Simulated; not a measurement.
mer-MoBr3(py)3 (C₁₅H₁₅Br₃MoN₃), relaxed as a quartet with UKS PBE-D4/def2-SVP, starting from the GFN2-xTB geometry. Force threshold 0.03 eV/Å.

In the def2 sets Mo takes a core potential; there is no spin–orbit coupling. Single mean-field runs in def2-SVP are fitted with def2-universal-jkfit.

Start:

Cartesian coordinates in Å:
```
Br -1.6561 2.1384 -0.6170
Br -0.0305 -2.7650 -0.1638
Br -3.0998 -1.1568 -1.4498
C 1.3547 -0.1754 1.5594
C 2.5309 0.2407 2.1420
C 3.2848 1.2353 1.5312
C 2.7974 1.7661 0.3432
C 1.6094 1.2990 -0.1733
C -1.5746 0.5591 2.4173
C -2.0988 0.5300 3.6921
C -2.8568 -0.5613 4.0937
C -3.0474 -1.5829 3.1735
C -2.4881 -1.4782 1.9175
C 1.2225 -0.6939 -2.5798
C 1.8311 -0.6457 -3.8159
C 1.1474 -0.0973 -4.8925
C -0.1332 0.3849 -4.6600
C -0.6714 0.2992 -3.3933
Mo -0.9232 -0.3416 -0.4303
N 0.8684 0.3327 0.4078
N -1.7523 -0.4253 1.5158
N -0.0205 -0.2336 -2.3429
H 0.7763 -0.9673 2.0200
H 2.8535 -0.2160 3.0640
H 4.2104 1.5813 1.9613
H 3.3307 2.5438 -0.1795
H 1.2151 1.7266 -1.0874
H -0.9935 1.4160 2.0946
H -1.9178 1.3597 4.3567
H -3.2844 -0.6111 5.0822
H -3.6282 -2.4567 3.4209
H -2.6360 -2.2741 1.1974
H 1.7482 -1.1333 -1.7392
H 2.8272 -1.0425 -3.9303
H 1.5940 -0.0510 -5.8726
H -0.7184 0.8220 -5.4528
H -1.6713 0.6739 -3.2103
```

```json
{"step": "1", "energy (eV)": "-232175.5525", "largest force component (eV/Å)": "1.127", "SCF passes": "45"}
{"step": "2", "energy (eV)": "-232175.9096", "largest force component (eV/Å)": "0.405", "SCF passes": "26"}
{"step": "3", "energy (eV)": "-232175.9439", "largest force component (eV/Å)": "0.172", "SCF passes": "27"}
{"step": "4", "energy (eV)": "-232175.9484", "largest force component (eV/Å)": "0.083", "SCF passes": "25"}
{"step": "5", "energy (eV)": "-232175.9505", "largest force component (eV/Å)": "0.037", "SCF passes": "22"}
{"step": "6", "energy (eV)": "-232175.9508", "largest force component (eV/Å)": "0.012", "SCF passes": "23"}
```

Force components are those of the run's own axes.

End:

```xyz
37

Br   -1.629    2.114   -0.669
Br   -0.063   -2.747   -0.119
Br   -3.125   -1.170   -1.457
C     1.458   -0.243    1.541
C     2.648    0.187    2.134
C     3.351    1.259    1.562
C     2.819    1.866    0.415
C     1.613    1.397   -0.110
C    -1.667    0.608    2.432
C    -2.190    0.579    3.728
C    -2.908   -0.550    4.150
C    -3.075   -1.610    3.247
C    -2.518   -1.516    1.969
C     1.216   -0.778   -2.642
C     1.841   -0.713   -3.890
C     1.168   -0.107   -4.961
C    -0.115    0.413   -4.735
C    -0.676    0.319   -3.458
Mo   -0.958   -0.358   -0.446
N     0.936    0.352    0.436
N    -1.821   -0.423    1.564
N    -0.022   -0.267   -2.422
H     0.901   -1.109    1.928
H     3.019   -0.328    3.031
H     4.295    1.613    2.003
H     3.326    2.711   -0.074
H     1.136    1.874   -0.979
H    -1.130    1.486    2.044
H    -2.038    1.444    4.389
H    -3.336   -0.599    5.162
H    -3.636   -2.515    3.522
H    -2.619   -2.321    1.228
H     1.688   -1.278   -1.784
H     2.844   -1.147   -4.013
H     1.633   -0.045   -5.956
H    -0.690    0.891   -5.539
H    -1.677    0.714   -3.231
```

By distances, no bond broke or formed. The bond that changes most is Mo19–N20, from 2.09 to 2.21 Å (atoms count from 1).

No frequencies were taken in this run, so the end may be a saddle point.

Run time 25 s (4 threads of AMD EPYC 7R13 on a shared host and a share (37 GiB) of an NVIDIA H100 80GB HBM3), peak host memory 0.98 GiB.
